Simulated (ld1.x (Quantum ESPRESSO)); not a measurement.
# radium (Ra), PAW: configuration errors across variants

```
Element                 : radium
Generator               : ld1.x (Quantum ESPRESSO) 7.5
Type                    : PAW
Functional              : PBE
Relativity              : scalar-relativistic
Frozen core             : [Xe] 4f14 5d10
Valence charge          : 10
Reference configuration : 6s2 6p6 6d0 7s1.75 7p0 (charge +0.25)
Partial waves           : 6s (bound): rcut 2.10, rcutus 2.80 bohr; 7s (bound): rcut 2.10, rcutus 2.80 bohr; 6p (bound): rcut 2.70, rcutus 3.25 bohr; 7p (bound, empty): rcut 2.70, rcutus 3.25 bohr; 6d (bound, empty): rcut 2.90, rcutus 3.80 bohr; 6d channel at 1.25 Ry: rcut 2.90, rcutus 3.80 bohr
Local potential         : all-electron potential smoothed inside 3.20 bohr (lloc = -1)
Core correction         : Bessel-smoothed model core, default radius (core density twice the valence density)
Augmentation charge     : PSQ, inside the norm-conserving radii
```

All-electron excitation energies from the reference (eV): (1) 6s2 6p6 6d0 7s2 7p0 -0.951; (2) 6s2 6p6 6d0 7s1 7p0 4.495; (3) 6s2 6p6 6d0 7s0 7p0 14.642; (4) 6s2 6p6 6d0.5 7s1.5 7p0 0.037; (5) 6s2 6p6 6d0 7s1 7p1 1.390; (6) 6s2 6p6 6d1 7s1 7p0 1.030; (7) 6s2 6p6 6d0 7s1.5 7p0 1.218.

The default core radius of the base comes out at 1.35 bohr.

The overlap operator is not positive definite (basis up to 400 Ry) in “base”, “local potential all-electron potential smoothed inside 1.76 bohr (lloc = -1)”, “wave 6d channel at 1.25 Ry: rcut 2.90, rcutus 3.80 bohr becomes 6d channel at 0.64 Ry: rcut 2.90, rcutus 3.80 bohr”. Such files are unfit for use, however small their errors in these radial tests.

3 further variants failed, have other tests or too few solved ones, and are left out.

A true bound ghost makes a file unfit for plane-wave use even where its test errors are small: the radial tests pick states by their node count and pass the ghost by.

Errors AE − PS in meV (a dash: test not solved or not reliable):

| change | (1) | (2) | (3) | (4) | (5) | (6) | (7) | bound ghosts |
| --- | --- | --- | --- | --- | --- | --- | --- | --- |
| base | +0.1 | -1.3 | -9.6 | -1.7 | +0.5 | -3.5 | -0.4 | not determined (overlap not positive) |
| local potential all-electron potential smoothed inside 1.76 bohr (lloc = -1) | +0.1 | -0.4 | +2.7 | -1.3 | +0.1 | -2.3 | -0.3 | s (p, d not tested, overlap not positive) |
| wave 6d channel at 1.25 Ry: rcut 2.90, rcutus 3.80 bohr becomes 6d channel at 0.64 Ry: rcut 2.90, rcutus 3.80 bohr | +0.1 | -1.3 | -9.6 | -1.7 | +0.5 | -3.4 | -0.4 | not determined (overlap not positive) |

**Question.** Give the same row for: core correction Bessel-smoothed model core inside 3.48 bohr.

**Answer.** +0.1, -1.3, -10, -1.7, +0.3, -3.4, -0.4; bound ghosts: not determined (overlap not positive). Its overlap operator is not positive definite in a basis up to 400 Ry (lowest eigenvalue p -1.18, d -0.10), so the file is unfit for use: the generalised eigenproblem breaks down once the basis is large enough, and its test numbers describe a broken file.

Cost: 4 timed runs behind this took 2.8 to 4.2 s of wall time each, on one thread (processor not recorded).
